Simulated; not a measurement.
# A barrier at the coupled-cluster level

Start structure (C2H7Zn, doublet), relaxed at PBE0-D4/def2-TZVP:

```xyz
10
angstrom
H 1.5531 0.6168 -2.0792
C 0.6700 0.5272 -1.4408
Zn 1.1078 -0.3518 0.2496
C -1.2280 -0.3032 1.2192
H 1.7104 -1.0607 1.4948
H -0.0876 -0.0389 -1.9896
H 0.2760 1.5322 -1.2667
H -1.3342 -1.3800 1.2455
H -1.7196 0.2545 0.4342
H -0.9480 0.2040 2.1330
```

The step: CH₄Zn ([CH3][ZnH]) + CH₃ → C₂H₅Zn ([CH2][Zn][CH3]) + H₂; bonds formed: H1–H5, Zn3–C4; bonds broken: H1–C2, Zn3–H5. Computed with an electronic-structure code (basis: def2-TZVPP and def2-QZVPP); correlated methods freeze the cores; orbitals are unrestricted. The 3s and 3p shells of Cu and Zn are frozen; filled d shells are correlated. Extrapolation: Hartree–Fock as exp(−7.88 √X), correlation as X^−2.97. Energies below are by CCSD(T) at an estimated basis limit (MP2 extrapolated from triple and quadruple zeta, plus CCSD(T) − MP2 in triple zeta).

Q: What are the electronic barrier and the energy of the step, from the start structure to the end structure? (To be estimated.)

A: By the calculation: Barrier 80.0 kJ/mol; step energy 24.3 kJ/mol (uphill); reverse barrier, their difference, 55.7 kJ/mol. Barrier and step energy count from the start structure, the reverse barrier from the end structure.

The saddle point: One imaginary mode of 1029i cm⁻¹.
```json
{"pair": "H1–H5", "start (Å)": "3.95", "saddle (Å)": "0.92", "end (Å)": "0.75"}
{"pair": "Zn3–C4", "start (Å)": "2.53", "saddle (Å)": "1.94", "end (Å)": "1.94"}
{"pair": "H1–C2", "start (Å)": "1.09", "saddle (Å)": "1.37", "end (Å)": "2.83"}
{"pair": "Zn3–H5", "start (Å)": "1.55", "saddle (Å)": "3.44", "end (Å)": "4.16"}
```

Zero-point energy (harmonic, PBE0-D4): ZPE is 193.0 kJ/mol at the start and 179.8 kJ/mol at the saddle, so the barrier goes from 80.0 to 66.8 kJ/mol.

No T1 diagnostic of these runs exceeds 0.016. ⟨S²⟩ of the unrestricted Hartree–Fock references: 0.76 to 0.79 (a pure state has 0.75).

Labels in which every atom is bracketed show which atoms are joined, not bond orders.

For scale, one of the runs: CCSD(T)/def2-TZVPP, 224 basis functions, launched by `dft run in.yaml --threads 8 --pin off --events-out ev --progress --plain --max-ram 19148MiB`. Hardware: 8 CPU threads of an Arm Neoverse V1, shared host. Wall time 3.3 min; peak host memory 9.6 GiB.
